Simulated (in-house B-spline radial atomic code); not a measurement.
# Binding energies in the strontium ion Sr³⁺

NIST's tabulated ground configuration is [Ar] 3d10 4s2 4p5; each binding energy is the energy of the ion with one electron taken from that subshell, relaxed, less that of the parent. Computed with an all-electron radial atomic-structure program (B-spline basis): Dirac-Hartree-Fock, average of configuration, Fermi nucleus of rms radius 4.224 fm. Energies include first-order Breit, QED and recoil terms.

```
subshell  X-ray name  binding energy (eV)  -ε (eV)  relaxation (eV)
      2s          L1               2263.4   2292.6             25.6
      3s          M1                401.8    409.6              7.3
   3d3/2          M4                175.1    182.9              7.8
   3d5/2          M5                173.4    181.0              7.7
      4s          N1                78.74    79.60             0.80
      4p        N2,3                56.22    56.92             0.68
```

Relaxation = -ε minus the binding energy without Breit, QED and recoil terms.

Q: What does it cost to remove both a 3d3/2 and a 4p electron?

A: 249.41 eV, which is 18.07 eV more than the two single binding energies together.

Q: What does it cost to remove both a 4s and a 4p electron?

A: 149.19 eV, which is 14.23 eV more than the two single binding energies together.

Run times: 24 timed runs behind this took 0.85 to 1.3 s of wall time each (median 0.9 s), on one thread (processor not recorded).
